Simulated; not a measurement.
Results of a calculation; reference values are marked as such.
The einsteinium ion Es56+, 43 electrons, occupied as [Kr] 4d7.

Code: a radial shooting solver on a logarithmic mesh with Libxc functionals. Model: scalar-relativistic Kohn-Sham, LDA (Slater exchange, VWN5 correlation), spin-polarised, spherical densities, finite nucleus; open shells are filled with parallel spins first (spin-orbit coupling, left out, can overturn this in heavy ions); Fermi nuclear charge, rms radius 5.85 fm (estimated from 0.836 A^(1/3) + 0.57 fm).

Energy parts (hartree):
total: -31412.4272
kinetic: 38645.3045
electron-nucleus: -75760.0557
Hartree: 6099.6068
exchange-correlation: -397.2828

Orbitals (lengths in bohr, moments of r in powers of bohr):
| orbital | occ. | eigenvalue (hartree) | <r^4> |
|---|---|---|---|
| 1s up | 1 | -5214.835 | 1.315e-07 |
| 1s down | 1 | -5214.827 | 1.315e-07 |
| 2s up | 1 | -1093.070 | 0.00001729 |
| 2s down | 1 | -1092.898 | 0.00001729 |
| 2p up | 3 | -904.4907 | 0.00001703 |
| 2p down | 3 | -904.3349 | 0.00001703 |
| 3s up | 1 | -361.8785 | 0.0005848 |
| 3s down | 1 | -361.7606 | 0.0005842 |
| 3p up | 3 | -310.0172 | 0.0007262 |
| 3p down | 3 | -309.8903 | 0.0007250 |
| 3d up | 5 | -270.8502 | 0.0005537 |
| 3d down | 5 | -270.6881 | 0.0005529 |
| 4s up | 1 | -164.2637 | 0.008841 |
| 4s down | 1 | -163.8900 | 0.008849 |
| 4p up | 3 | -145.5941 | 0.01151 |
| 4p down | 3 | -145.2285 | 0.01153 |
| 4d up | 5 | -130.1057 | 0.01199 |
| 4d down | 2 | -129.7369 | 0.01202 |
| 5s up | 0 | -92.84982 | 0.07428 |
| 5s down | 0 | -92.66209 | 0.07466 |
| 5p up | 0 | -84.49532 | 0.09533 |
| 5p down | 0 | -84.32824 | 0.09587 |

The highest occupied level is 4d down at -3530.3 eV. The spin density at the nucleus is -165.2 e/bohr^3 (1s -29.0, 2s -132.1, 3s -16.3, 4s 12.2).

The calculation behind this took 0.2 s of wall time on one thread (processor not recorded).
